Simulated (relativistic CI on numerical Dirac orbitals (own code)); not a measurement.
Level scheme of Db LXVIII

Computed by Dirac-Coulomb-Breit CI, separate exchange-only KLI orbitals for each configuration, model QED (radiative potential, 1s self-energy scaled to tabulated hydrogen-like ionisation energies), unscaled Slater integrals (own radial code, finite nucleus).

Configuration list (outside the closed core [Ar] 3d10): 4s²4p⁶4d², 4s²4p⁶4d4f, 4s²4p⁵4d³, 4s²4p⁵4d²4f, 4s4p⁶4d³, 4s4p⁶4d²4f, 4s²4p⁶4f5s, 4s²4p⁶4d5s, 4s²4p⁶4d5p, 4s²4p⁶4f², 4s²4p⁵4f³, 4s4p⁶4f³, 4s²4p⁶4f5p, 4s²4p⁵4f²5p, 4s4p⁶4f²5p. Double excitations out of closed p, d and f shells are left out; levels of such configurations are missing from the list, as are those of other unlisted configurations, and high levels can miss mixing partners.

The lowest level is 4s²4p⁶4d² ³F2, with 70 % of that term; Hund's rules for 4s²4p⁶4d² give ³F with J = 2, in agreement.

```
No.  Configuration  Term  J  E (10³ cm⁻¹)    %  Landé g         jj configuration (%)
  1      4s²4p⁶4d²    ³F  2           0.0   70    0.775                4d3/2^2 (100)
  2      4s²4p⁶4d²    ³P  0         125.3   64                          4d3/2^2 (99)
  3      4s²4p⁶4d²    ³F  3         926.4  100    1.072            4d3/2 4d5/2 (100)
  4      4s²4p⁶4d²    ³P  2         979.3   50    1.161             4d3/2 4d5/2 (99)
  5      4s²4p⁶4d²    ³P  1        1001.3  100    1.490            4d3/2 4d5/2 (100)
  6      4s²4p⁶4d²    ¹G  4        1001.9   76    1.048             4d3/2 4d5/2 (99)
  7      4s²4p⁶4d²    ³F  4        1895.4   76    1.180                 4d5/2^2 (99)
  8      4s²4p⁶4d²    ¹D  2        1940.5   48    1.196                4d5/2^2 (100)
  9      4s²4p⁶4d²    ¹S  0        2068.2   64                          4d5/2^2 (99)
 10     4p⁵4d³(2D)   ³D°  2        2270.2   28    1.078         4p3/2^3 4d3/2^3 (99)
 11     4p⁵4d³(2D)   ³P°  1        2311.5   24    1.032         4p3/2^3 4d3/2^3 (97)
 12     4p⁵4d³(2D)   ³P°  0        2318.6   51                  4p3/2^3 4d3/2^3 (99)
 13     4p⁵4d³(2D)   ³F°  3        2334.3   26    1.057         4p3/2^3 4d3/2^3 (99)
 14     4p⁵4d³(4F)   ⁵F°  3        3134.7   37    1.259   4p3/2^3 4d3/2^2 4d5/2 (99)
 15     4p⁵4d³(4P)   ⁵S°  2        3170.6   24    1.464   4p3/2^3 4d3/2^2 4d5/2 (99)
 16     4p⁵4d³(4F)   ⁵G°  4        3173.0   31    1.178   4p3/2^3 4d3/2^2 4d5/2 (99)
 17     4p⁵4d³(4F)   ⁵D°  2        3206.6   38    1.126   4p3/2^3 4d3/2^2 4d5/2 (98)
 18     4p⁵4d³(4F)   ⁵D°  1        3209.1   40    1.013   4p3/2^3 4d3/2^2 4d5/2 (99)
 19     4p⁵4d³(2F)   ³G°  5        3222.5   34    1.130   4p3/2^3 4d3/2^2 4d5/2 (99)
 20     4p⁵4d³(4F)   ⁵D°  0        3224.4   41            4p3/2^3 4d3/2^2 4d5/2 (98)
 21     4p⁵4d³(2G)   ³H°  6        3227.0   42    1.098  4p3/2^3 4d3/2^2 4d5/2 (100)
 22     4p⁵4d³(2G)   ³F°  4        3227.6   28    1.066   4p3/2^3 4d3/2^2 4d5/2 (98)
 23     4p⁵4d³(4F)   ³G°  3        3228.2   43    1.032   4p3/2^3 4d3/2^2 4d5/2 (98)
 24     4p⁵4d³(4F)   ³G°  4        3272.5   34    1.087   4p3/2^3 4d3/2^2 4d5/2 (99)
 25     4p⁵4d³(4P)   ³D°  2        3281.0   33    1.201   4p3/2^3 4d3/2^2 4d5/2 (99)
 26     4p⁵4d³(2P)   ³S°  1        3282.4   32    1.605   4p3/2^3 4d3/2^2 4d5/2 (99)
 27     4p⁵4d³(4F)   ³G°  3        3294.8   27    1.124   4p3/2^3 4d3/2^2 4d5/2 (98)
 28     4p⁵4d³(2G)   ¹H°  5        3327.2   32    1.061   4p3/2^3 4d3/2^2 4d5/2 (99)
 29     4p⁵4d³(2H)   ³G°  3        3353.1   40    0.852   4p3/2^3 4d3/2^2 4d5/2 (66)
 30     4p⁵4d³(2D)   ³F°  4        3379.3   43    1.189   4p3/2^3 4d3/2^2 4d5/2 (99)
 31     4p⁵4d³(2G)   ³F°  2        3393.6   25    1.039   4p3/2^3 4d3/2^2 4d5/2 (84)
 32      4s²4p⁵4d³   ³F°  2        3415.5   21    1.010   4p3/2^3 4d3/2^2 4d5/2 (75)
 33     4p⁵4d³(2D)   ³D°  3        3466.1   46    1.226   4p3/2^3 4d3/2^2 4d5/2 (98)
 34     4p⁵4d³(2F)   ³D°  1        3514.1   26    0.911   4p3/2^3 4d3/2^2 4d5/2 (61)
 35     4p⁵4d³(4P)   ³D°  1        3527.9   42    0.756   4p3/2^3 4d3/2^2 4d5/2 (98)
 36     4s²4p⁶4d4f   ³H°  4        3563.2   82    0.830             4d3/2 4f5/2 (99)
 37     4s²4p⁶4d4f   ³F°  2        3753.8   35    0.815             4d3/2 4f5/2 (60)
 38     4s²4p⁶4d4f   ³G°  4        3885.7   37    1.074             4d3/2 4f7/2 (88)
 39     4s²4p⁶4d4f   ³G°  3        3906.4   37    0.957             4d3/2 4f7/2 (45)
 40     4s²4p⁶4d4f   ¹F°  3        3931.7   26    1.034             4d3/2 4f7/2 (40)
 41     4s²4p⁶4d4f   ³H°  5        3947.1   54    1.044             4d3/2 4f7/2 (86)
 42     4s²4p⁶4d4f   ³P°  2        3960.8   42    1.341             4d3/2 4f7/2 (79)
 43     4s²4p⁶4d4f   ³D°  1        3971.6   28    0.933             4d3/2 4f5/2 (61)
 44     4p⁵4d³(4F)   ⁵F°  4        4068.9   31    1.257   4p3/2^3 4d3/2 4d5/2^2 (98)
 45     4p⁵4d³(4F)   ⁵G°  5        4106.0   47    1.222   4p3/2^3 4d3/2 4d5/2^2 (97)
```

Energies count from the lowest computed level; ° marks odd parity. Percentages are summed over parent terms; the parents shown are those of the largest component, closed shells are left out there. Filled j subshells are mostly left out of the jj labels.

The mean weight of the leading LS term, summed over parents, in these 45 levels is 43 %, and that of the leading jj configuration (from the same eigenvectors) 91 %, so jj coupling describes them better and the LS labels are nominal.

At this charge energies of transitions that change n are usually good to better than 1 %, and those within a shell (Δn = 0) to a few per cent.

LS names give the leading component of a level, which can be under half, so a name can repeat, a term be missing and a line seem to break the LS rules.

Timing: the run behind this needed 1.4 s of wall time on one thread of Arm Neoverse V1. The host was shared, so the time is rough.
